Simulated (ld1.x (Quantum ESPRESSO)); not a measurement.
**Building the ultrasoft potential for Zr (Z = 40) (PBE, fully relativistic).**

ld1.x (Quantum ESPRESSO) 7.5 was run on this input:

```
&input
   title='Zr', zed=40., rel=2, dft='PBE', iswitch=3,
   config='[Kr] 4d2 5s2 5p0', rel_dist='average',
   nld=5, rlderiv=5.20, eminld=-2.0, emaxld=5.0, deld=0.02
 /
 &inputp
   pseudotype=3, tm=.true., lloc=-1, rcloc=2.05,
   nlcc=.true., rcore=2.75,
   which_augfun='PSQ', rmatch_augfun_nc=.true.,
   file_pseudopw='Zr.UPF', file_wfcaegen='ae.wfc', file_wfcncgen='nc.wfc', file_beta='beta', file_chi='chi', file_wfcusgen='us.wfc'
 /
6
5S  1  0   2.00   0.00  2.65  3.20  0.0
5S  1  0   0.00   0.50  2.65  3.20  0.0
5P  2  1   0.00   0.00  3.65  4.80  0.0
5P  2  1   0.00   0.40  3.65  4.80  0.0
4D  3  2   2.00   0.00  2.10  2.75  0.0
4D  3  2   0.00   2.40  2.10  2.75  0.0
 &test
   configts(1)='4d2 5s2 5p0'
 /
```

Command:

```bash
ld1.x < Zr.in > Zr.out
```

Resulting log (shortened: banner, matrices, multipoles, cross overlaps and the repeated all-electron block are left out):

```
Program LD1 v.7.5
     --------------------------- All-electron run ----------------------------

     Zr
     dirac relativistic calculation

     atomic number is 40.00
     dft =PBE   lsd =0 sic =0 latt =0  beta=0.20 tr2=1.0E-14
     Exchange-correlation= PBE
                           (   1   4   3   4   0   0   0)
     mesh =1225 r(mesh) = 100.59681 a.u. xmin = -7.00 dx = 0.01250
     1 Ry =  13.60569312 eV, c = 137.03599908

     n l j   nl                  e(Ry)          e(Ha)          e(eV)
     Spin orbit split results
     1 0 0.5 1S 1( 2.00)     -1309.5445      -654.7722    -17817.2603
     2 0 0.5 2S 1( 2.00)      -181.4168       -90.7084     -2468.3015
     2 1 0.5 2P 1( 2.00)      -166.0642       -83.0321     -2259.4189
     2 1 1.5 2P 1( 4.00)      -159.7538       -79.8769     -2173.5610
     3 0 0.5 3S 1( 2.00)       -29.7335       -14.8667      -404.5446
     3 1 0.5 3P 1( 2.00)       -24.0189       -12.0094      -326.7931
     3 1 1.5 3P 1( 4.00)       -23.0143       -11.5071      -313.1251
     4 0 0.5 4S 1( 2.00)        -4.0042        -2.0021       -54.4800
     4 1 0.5 4P 1( 2.00)        -2.4738        -1.2369       -33.6581
     4 1 1.5 4P 1( 4.00)        -2.3435        -1.1717       -31.8846
     3 2 1.5 3D 1( 4.00)       -12.9424        -6.4712      -176.0901
     3 2 2.5 3D 1( 6.00)       -12.7589        -6.3794      -173.5934
     4 2 1.5 4D 1( 0.80)        -0.2703        -0.1351        -3.6770
     4 2 2.5 4D 1( 1.20)        -0.2608        -0.1304        -3.5481
     5 0 0.5 5S 1( 2.00)        -0.3262        -0.1631        -4.4387
     5 1 0.5 5P 1( 0.00)        -0.1129        -0.0565        -1.5361
     5 1 1.5 5P 1( 0.00)        -0.1057        -0.0529        -1.4385
     Averaged results
     1 0     1S 1( 2.00)     -1309.5445      -654.7722    -17817.2603
     2 0     2S 1( 2.00)      -181.4168       -90.7084     -2468.3015
     2 1     2P 1( 6.00)      -161.8573       -80.9286     -2202.1803
     3 0     3S 1( 2.00)       -29.7335       -14.8667      -404.5446
     3 1     3P 1( 6.00)       -23.3491       -11.6746      -317.6811
     4 0     4S 1( 2.00)        -4.0042        -2.0021       -54.4800
     4 1     4P 1( 6.00)        -2.3869        -1.1935       -32.4757
     3 2     3D 1(10.00)       -12.8323        -6.4161      -174.5920
     4 2     4D 1( 2.00)        -0.2646        -0.1323        -3.5997
     5 0     5S 1( 2.00)        -0.3262        -0.1631        -4.4387
     5 1     5P 1( 0.00)        -0.1081        -0.0541        -1.4711

     final scf error:  5.6E-15 reached in  24 iterations

     Etot =   -7197.917214 Ry,   -3598.958607 Ha,  -97932.652734 eV

     Ekin =    7438.555488 Ry,    3719.277744 Ha,  101206.703250 eV
     Encl =  -17370.853172 Ry,   -8685.426586 Ha, -236342.497545 eV
     Eh   =    2962.544383 Ry,    1481.272191 Ha,   40307.469732 eV
     Exc  =    -228.163912 Ry,    -114.081956 Ha,   -3104.328171 eV

     normalization and overlap integrals

     s(1S/1S) =  1.000000  <r> =   0.0371  <r2> =    0.0019  r(max) =   0.0241
     s(2S/2S) =  1.000000  <r> =   0.1623  <r2> =    0.0311  r(max) =   0.1368
     s(2P/2P) =  1.000000  <r> =   0.1387  <r2> =    0.0236  r(max) =   0.1066
     s(2P/2P) =  1.000000  <r> =   0.1430  <r2> =    0.0250  r(max) =   0.1107
     s(3S/3S) =  1.000000  <r> =   0.4583  <r2> =    0.2409  r(max) =   0.4060
     s(3P/3P) =  1.000000  <r> =   0.4549  <r2> =    0.2415  r(max) =   0.3960
     s(3P/3P) =  1.000000  <r> =   0.4654  <r2> =    0.2525  r(max) =   0.4060
     s(4S/4S) =  1.000000  <r> =   1.2130  <r2> =    1.6693  r(max) =   1.0764
     s(4P/4P) =  1.000000  <r> =   1.3479  <r2> =    2.0865  r(max) =   1.1602
     s(4P/4P) =  1.000000  <r> =   1.3791  <r2> =    2.1847  r(max) =   1.1896
     s(3D/3D) =  1.000000  <r> =   0.4505  <r2> =    0.2456  r(max) =   0.3451
     s(3D/3D) =  1.000000  <r> =   0.4540  <r2> =    0.2493  r(max) =   0.3495
     s(4D/4D) =  1.000000  <r> =   2.2806  <r2> =    6.5257  r(max) =   1.5859
     s(4D/4D) =  1.000000  <r> =   2.3098  <r2> =    6.7016  r(max) =   1.6058
     s(5S/5S) =  1.000000  <r> =   3.7285  <r2> =   15.8869  r(max) =   3.1538
     s(5P/5P) =  1.000000  <r> =   5.0761  <r2> =   30.0065  r(max) =   4.0496
     s(5P/5P) =  1.000000  <r> =   5.2073  <r2> =   31.5798  r(max) =   4.1521

     ------------------------ End of All-electron run ------------------------

     --------------------- Generating US pseudopotential ---------------------

      Generating local potential from pseudized AE potential:
      Matching radius rcloc =   2.0500

      Local pseudo, rcloc= 2.036 Estimated cut-off energy=     6.02 Ry

      Computing core charge for nlcc:

       r > 2.78 : true rho core
       r < 2.78 : rho core = a sin(br)/r    a=   0.28  b=   1.01

      Integrated core pseudo-charge :   0.90

     Fully relativistic calculation: |psi|^2

     Wfc 5S LC norm =  0.99997263 SC norm =  0.00002703 missing  0.00000035

     Wfc 5P LC norm =  0.99998556 SC norm =  0.00001437 missing  0.00000007

     Wfc 5P LC norm =  0.99998626 SC norm =  0.00001267 missing  0.00000107

     Wfc 4D LC norm =  0.99992193 SC norm =  0.00007806 missing  0.00000001

     Wfc 4D LC norm =  0.99992359 SC norm =  0.00007627 missing  0.00000014
      Wfc-us  5S rcutus= 3.194  Estimated cut-off energy=     4.38 Ry
      Wfc-us  5S rcutus= 3.194  Estimated cut-off energy=     5.91 Ry
      Wfc-us  5P rcutus= 4.764  Estimated cut-off energy=     3.39 Ry
      Wfc-us  5P rcutus= 4.764  Estimated cut-off energy=     3.38 Ry
      Wfc-us  5P rcutus= 4.764  Estimated cut-off energy=     5.46 Ry
      Wfc-us  5P rcutus= 4.764  Estimated cut-off energy=     5.29 Ry
      Wfc-us  4D rcutus= 2.749  Estimated cut-off energy=    15.31 Ry
      Wfc-us  4D rcutus= 2.749  Estimated cut-off energy=    15.29 Ry
      Wfc-us  4D rcutus= 2.749  Estimated cut-off energy=    14.30 Ry
      Wfc-us  4D rcutus= 2.749  Estimated cut-off energy=    14.26 Ry

     Q pseudized with Bessel functions
     Expected ecutrho=      91.7851 due to l1=  2   l2=  2

     ------------------- End of pseudopotential generation -------------------

     Computing logarithmic derivative in   5.23250
     Computing logarithmic derivative in   5.23250
     Computing the partial wave expansion
     R is outside the sphere for l=    0 j= 0.50
     R is outside the sphere for l=    0 j= 0.50
     R is outside the sphere for l=    1 j= 0.50
     R is outside the sphere for l=    1 j= 0.50
     R is outside the sphere for l=    1 j= 1.50
     R is outside the sphere for l=    1 j= 1.50
     R is outside the sphere for l=    2 j= 1.50
     R is outside the sphere for l=    2 j= 1.50
     R is outside the sphere for l=    2 j= 2.50
     R is outside the sphere for l=    2 j= 2.50

     ---------------------- Testing the pseudopotential ----------------------

     Zr
     dirac relativistic calculation

     atomic number is 40.00   valence charge is  4.00
     dft =PBE   lsd =0 sic =0 latt =0  beta=0.20 tr2=1.0E-14
     mesh =1225 r(mesh) = 100.59681 xmin = -7.00 dx = 0.01250

     n l  j  nl             e AE (Ry)       e PS (Ry)    De AE-PS (Ry)
     3 2 1.5 4D   1( 0.80)       -0.27026       -0.27026       -0.00000
     3 2 2.5 4D   1( 1.20)       -0.26078       -0.26078        0.00000
     1 0 0.5 5S   1( 2.00)       -0.32624       -0.32624        0.00000
     2 1 0.5 5P   1( 0.00)       -0.11290       -0.11290        0.00000
     2 1 1.5 5P   1( 0.00)       -0.10573       -0.10573        0.00000

     eps = 2.7E-16  iter =  3

     Etot =   -7197.917214 Ry,   -3598.958607 Ha,  -97932.652734 eV
     Etotps =    -6.016781 Ry,      -3.008390 Ha,     -81.862474 eV

     Ekin =       3.299492 Ry,       1.649746 Ha,      44.891876 eV
     Encl =     -14.748300 Ry,      -7.374150 Ha,    -200.660843 eV
     Ehrt =       4.834298 Ry,       2.417149 Ha,      65.773978 eV
     Ecxc =      -2.252369 Ry,      -1.126184 Ha,     -30.645041 eV
     (Ecc =      -0.355875 Ry,      -0.177938 Ha,      -4.841927 eV)
     Epseu=       2.850098 Ry,       1.425049 Ha,      38.777555 eV

     ---------------------- End of pseudopotential test ----------------------
```

Note: ghost states, extra bound levels that the all-electron valence spectrum of the same l lacks: s at -40.6 eV, p3/2 at -1.34 eV. A true bound ghost makes a file unfit for plane-wave use.

Generation and configuration tests took about 1.6 s on one core of a shared server CPU.

Transferability test of the new file with ld1.x, input:

```
&input
   title='Zr', zed=40., rel=2, dft='PBE', iswitch=2,
   config='[Kr] 4d2 5s2 5p0', rel_dist='average'
 /
 &test
   file_pseudo='Zr.UPF', nconf=8,
   configts(1)='4d2 5s2 5p0',
   configts(2)='4d2 5s1 5p0',
   configts(3)='4d2 5s0 5p0',
   configts(4)='4d1 5s0 5p0',
   configts(5)='4d2 5s1.5 5p0',
   configts(6)='4d3 5s1 5p0',
   configts(7)='4d2.5 5s1.5 5p0',
   configts(8)='4d2 5s0 5p1'
 /
```

```bash
ld1.x < Zr.test.in > Zr.test.out
```

Pseudopotential blocks of its output, shortened (energy terms left out):

```
     ---------------------- Testing the pseudopotential ----------------------

     n l  j  nl             e AE (Ry)       e PS (Ry)    De AE-PS (Ry)
     3 2 1.5 4D   1( 0.80)       -0.27026       -0.27026       -0.00000
     3 2 2.5 4D   1( 1.20)       -0.26078       -0.26078        0.00000
     1 0 0.5 5S   1( 2.00)       -0.32624       -0.32624        0.00000
     2 1 0.5 5P   1( 0.00)       -0.11290       -0.11290        0.00000
     2 1 1.5 5P   1( 0.00)       -0.10573       -0.10573        0.00000

     eps = 2.7E-16  iter =  3

     Etot =   -7197.917214 Ry,   -3598.958607 Ha,  -97932.652734 eV
     Etotps =    -6.016781 Ry,      -3.008390 Ha,     -81.862474 eV

     ---------------------- End of pseudopotential test ----------------------

          ---------------------- Testing the pseudopotential ----------------------

     n l  j  nl             e AE (Ry)       e PS (Ry)    De AE-PS (Ry)
     3 2 1.5 4D   1( 0.80)       -0.73989       -0.74390        0.00402
     3 2 2.5 4D   1( 1.20)       -0.72951       -0.73353        0.00402
     1 0 0.5 5S   1( 1.00)       -0.73080       -0.72941       -0.00139
     2 1 0.5 5P   1( 0.00)       -0.46813       -0.46821        0.00008
     2 1 1.5 5P   1( 0.00)       -0.45647       -0.45646       -0.00001

     eps = 3.0E-16  iter = 12

     Etot =   -7197.392637 Ry,   -3598.696318 Ha,  -97925.515499 eV
     Etotps =    -5.492708 Ry,      -2.746354 Ha,     -74.732103 eV
     dEtot_ae =       0.524577 Ry
     dEtot_ps =       0.524073 Ry,   Delta E=       0.000504 Ry

     ---------------------- End of pseudopotential test ----------------------
```

The test run then stopped with an error in chargeps: “negative rho”.
